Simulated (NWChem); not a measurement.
System: GaH3OF2; SMILES of its parts O.[F][GaH][F]

```xyz
7

Ga    -0.3339    -0.3459     0.0000
H     -0.7936    -1.8284     0.0000
F     -0.3692     0.6693    -1.4611
F     -0.3692     0.6693     1.4611
O      1.7730    -0.0678     0.0000
H      1.8031     0.5232    -0.7792
H      1.8031     0.5232     0.7792
```
Atoms are numbered in this order, from 1.

Results from NWChem. Pople sets run with spherical d functions. Medium grid unless said otherwise, to which SCAN and Minnesota functionals are sensitive. All runs use the structure optimised with B3LYP/6-31G* (spherical d). Total energies of different functionals are on different scales.

```csv
level,energy (Ha),highest occupied level (eV),orbital gap (eV),dipole (D)
B3LYP/6-31G*,-2201.4205,-9.12,8.76,2.53
PBE/6-31G*,-2200.8047,-7.65,6.71,2.52
HCTH/407/6-31G*,-2202.3335,[?],6.82,2.51
r2SCAN/6-31G*,-2201.2397,-8.13,7.72,2.54
"LDA (Slater exchange, PW92)/6-31G*",-2196.5051,-7.81,6.69,2.53
N12/6-31G*,-2202.2249,-7.70,6.78,2.53
KT2/6-31G*,-2213.0982,-7.81,6.72,2.51
r2SCAN0/6-31G*,-2201.1779,-9.72,10.09,2.54
```

Task: What belongs in the gaps?

Result: 
- HCTH/407/6-31G*, highest occupied level (eV): -7.90
